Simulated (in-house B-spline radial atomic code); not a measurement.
Whole-atom quantities along the 54-electron series, configuration 1s2 2s2 2p6 3s2 3p6 3d10 4s2 4p6 4d10 4f5/2(6) 4f7/2(2). Breit and QED terms are first order and not part of the total energy; the density at the nucleus is averaged over the nuclear charge. Computed with an all-electron radial atomic-structure program (B-spline basis): Dirac-Hartree-Fock, jj configuration that fills j = l - 1/2 first, finite nuclei.

```tsv
ion	Z	E/Z² (Eh)	Σ<r²> (bohr²)	n(0)/Z³ (bohr⁻³)	Lamb diamagnetic shielding (ppm)	repulsion over attraction	Breit energy (eV)	self-energy (eV)	vacuum polarisation (eV)
Ra34+	88	-3.1541	4.1732	5.7667	12118.2	0.10541	839.82	761.42	-168.8
Ac35+	89	-3.1706	4.0235	6.076	12339.1	0.1041	874.25	798.46	-179.88
Th36+	90	-3.1871	3.8817	6.3079	12562.6	0.10281	909.71	837.13	-191.42
Pa37+	91	-3.2037	3.7471	6.6765	12791	0.10152	946.38	877.58	-204.04
U38+	92	-3.2202	3.6193	6.9073	13021.8	0.10026	984.1	919.82	-217.02
Np39+	93	?	?	?	?	?	?	?	?
Pu40+	94	?	?	?	?	?	?	?	?
Am41+	95	-3.2705	3.272	7.993	13741.8	0.096502	1104.73	1058.78	-262.13
Cm42+	96	-3.2875	3.167	8.4962	13992	0.095263	1147.57	1109.44	-279.52
Bk43+	97	-3.3046	3.0668	8.9531	14246.4	0.094038	1191.71	1162.37	-297.81
Cf44+	98	?	?	?	?	?	?	?	?
Es45+	99	-3.3391	2.8798	9.9214	14770.5	0.091614	1284.18	1275.44	-338.04
```

Problem. Fill in the row of Np39+.

Solution. E/Z² (Eh): -3.237; Σ<r²> (bohr²): 3.4978; n(0)/Z³ (bohr⁻³): 7.3422; Lamb diamagnetic shielding (ppm): 13258.4; repulsion over attraction: 0.098987; Breit energy (eV): 1023.14; self-energy (eV): 964.08; vacuum polarisation (eV): -231.4.

Problem. Fill in the row of Pu40+.

Solution. E/Z² (Eh): -3.2537; Σ<r²> (bohr²): 3.3821; n(0)/Z³ (bohr⁻³): 7.6045; Lamb diamagnetic shielding (ppm): 13497.4; repulsion over attraction: 0.097744; Breit energy (eV): 1063.26; self-energy (eV): 1010.35; vacuum polarisation (eV): -246.11.

Problem. Fill in the row of Cf44+.

Solution. E/Z² (Eh): -3.3218; Σ<r²> (bohr²): 2.9712; n(0)/Z³ (bohr⁻³): 9.4108; Lamb diamagnetic shielding (ppm): 14505.6; repulsion over attraction: 0.092823; Breit energy (eV): 1237.22; self-energy (eV): 1217.65; vacuum polarisation (eV): -317.22.

Problem. With what power of Z does the column «Σ<r²> (bohr²)» change over this range?

Solution. A fit of the logarithm of its size against log Z from Z = 88 to 99 has slope -3.15. Unscreened non-relativistic hydrogenic orbitals would give -2.

Timing: 12 timed runs behind this needed 0.57 to 0.96 s of wall time each (median 0.89 s), on one thread (processor not recorded).
